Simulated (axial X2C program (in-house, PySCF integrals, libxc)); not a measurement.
# Worked dissociation energy of DbTe: PBE0, spin-free

Computed with an in-house all-electron X2C program for linear molecules (integrals from PySCF). Spin-free means the one-electron spin-free X2C Hamiltonian. Basis: Db dyall-cv3z [15s16p12d9f4g], Te dyall-cv3z [11s12p8d4f1g] (cores contracted in-house); Gaussian nuclei, density fitting, unrestricted open shells. Masses: Db 268 u (mass number), Te 129.906 u.

Molecular state: M_S = 1/2, Λ = 2 (beyond evenly filled blocks: δ+α).

* E(Db) (2M_S = 3, M_L = 2): -39521.750060 hartree
* E(Te) (2M_S = 2, M_L = 0): -6793.441327 hartree
* E(DbTe) at Re: -46315.339968 hartree
* ωe: 247.6 cm⁻¹
* ωexe: 0.322 cm⁻¹

(1) Work out De and D0.

The state is one determinant whose occupation by symmetry is held fixed; it was picked as the lowest of a PBE0 search that is not exhaustive. De is counted from the lowest determinant-based energies of the atoms at the same level, without counterpoise correction. Other states lie close and PBE0, whose exact exchange favours high spin, may order them wrongly; the determinant shown need not be the ground state. The nearest other spin-free determinant of the search, M_S = 3/2, Λ = 0, lies 0.47 eV up at the distance of the search. The functionals have no current-density term, which raises determinants with orbital currents, atoms included. The determinant is spin-polarised beyond a pure state at some levels (its spin-free form has ⟨S²⟩ too high), which makes Re and μ there less reliable. The stretched end of a curve changes character and is left out. Spin-free De lacks the spin–orbit lowering of the heavy p-block atom, a tenth of an eV or more for 4p and 5p, up to an eV for 6p and one to two eV for 7p atoms, less what an open-shell molecule gains itself.

Each atomic determinant is the lowest at this level and need not be a pure term. Totals compare only within one Hamiltonian and basis.

## Answers

(1) De = -39521.750060 + (-6793.441327) − (-46315.339968) = 0.14858 hartree = 4.043 eV. The zero-point energy is ωe/2 − ωexe/4 = 124 cm⁻¹ = 0.015 eV, so D0 = 4.028 eV.

The calculation behind this (2 atoms in its input) took 47 s on 2 threads of Intel Xeon Platinum 8488C (Sapphire Rapids). The host was shared, so the time is rough.
